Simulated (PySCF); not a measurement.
The PySCF input:
```python
from pyscf import gto, scf, dft

mol = gto.M(
    atom='''
F    -0.00000000   -0.00000000   -1.32970099
Ge    0.00000000    0.00000000    0.37397840
''',
    basis='def2-tzvp',
    charge=1,
    verbose=4,
)

mf = dft.RKS(mol)
mf.xc = 'wb97x_v'
mf = mf.density_fit(auxbasis='def2-universal-jkfit')
mf.kernel()
```

Problem. Give the HOMO energy at the level DF-WB97X-V/def2-TZVP run with PySCF.

Solution. -20.16 eV

Problem. Give the nuclear repulsion energy at the level DF-WB97X-V/def2-TZVP.

Solution. 89.4552 Eh

Problem. What number of basis functions does DF-WB97X-V/def2-TZVP give?

Solution. 79
